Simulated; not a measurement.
Values are calculated unless marked as measured or tabulated.
Cm IV, configuration [Rn] 5f7 (the NIST ground configuration).

Code: a radial shooting solver on a logarithmic mesh with Libxc functionals. Model: Dirac Kohn-Sham, PBE, spin-unpolarised, spherical densities, finite nucleus; open shells fill j = l - 1/2 first; Fermi nuclear charge, rms radius 5.8153 fm.

Energy parts (eV):
| part | energy |
|---|---|
| total | -852752.63 |
| kinetic | 1068284.32 |
| electron-nucleus | -2220616.78 |
| Hartree | 313662.21 |
| exchange-correlation | -14082.37 |

Orbitals (lengths in bohr, moments of r in powers of bohr; <r^-3> diverges for s and p1/2):
| orbital | occ. | eigenvalue (eV) | <r^-3> | small-component weight |
|---|---|---|---|---|
| 1s1/2 | 2 | -128385.1 | - | 1.41e-01 |
| 2s1/2 | 2 | -24395.66 | - | 3.34e-02 |
| 2p1/2 | 2 | -23590.06 | - | 3.37e-02 |
| 2p3/2 | 4 | -18851.02 | 41300 | 2.79e-02 |
| 3s1/2 | 2 | -6262.244 | - | 1.16e-02 |
| 3p1/2 | 2 | -5888.021 | - | 1.15e-02 |
| 3p3/2 | 4 | -4783.937 | 10440 | 9.85e-03 |
| 3d3/2 | 4 | -4188.722 | 1866 | 9.74e-03 |
| 3d5/2 | 6 | -3970.238 | 1399 | 9.33e-03 |
| 4s1/2 | 2 | -1654.704 | - | 4.26e-03 |
| 4p1/2 | 2 | -1482.423 | - | 4.17e-03 |
| 4p3/2 | 4 | -1188.406 | 2820 | 3.52e-03 |
| 4d3/2 | 4 | -913.8832 | 477.4 | 3.30e-03 |
| 4d5/2 | 6 | -860.5985 | 347.8 | 3.15e-03 |
| 4f5/2 | 6 | -499.1583 | 88.19 | 2.81e-03 |
| 4f7/2 | 8 | -484.7726 | 82.06 | 2.75e-03 |
| 5s1/2 | 2 | -394.7576 | - | 1.43e-03 |
| 5p1/2 | 2 | -325.4548 | - | 1.33e-03 |
| 5p3/2 | 4 | -252.3197 | 698.2 | 1.10e-03 |
| 5d3/2 | 4 | -150.3758 | 99.76 | 8.92e-04 |
| 5d5/2 | 6 | -139.4579 | 71.47 | 8.40e-04 |
| 6s1/2 | 2 | -79.2792 | - | 3.52e-04 |
| 6p1/2 | 2 | -58.6552 | - | 2.85e-04 |
| 6p3/2 | 4 | -46.5282 | 110.5 | 2.13e-04 |
| 5f5/2 | 6 | -30.9293 | 9.132 | 4.25e-04 |
| 5f7/2 | 1 | -29.5172 | 8.257 | 4.05e-04 |

The highest occupied level is 5f7/2 at -29.517 eV. Summed over all electrons, <r^2> = 50.22 bohr^2, which gives a Langevin (diamagnetic) susceptibility term of -39.8 x 10^-6 cm^3/mol. For comparison, the ionisation energy in NIST's Atomic Spectra Database is 37.7 eV (semi-empirical). In exact Kohn-Sham theory the highest level is minus the ionisation energy, but local and semilocal functionals leave it too shallow, through self-interaction and a potential that decays too fast; potentials with the right tail come closer. The electron density at the nucleus is 8.671e+06 e/bohr^3.

Beside tabulated values, note that spin-unpolarised runs miss the spin-polarisation part of the exchange energy of open shells.

The run behind this took 0.18 s (wall time) on one thread of Arm Neoverse V2. The host was shared, so the time is rough.
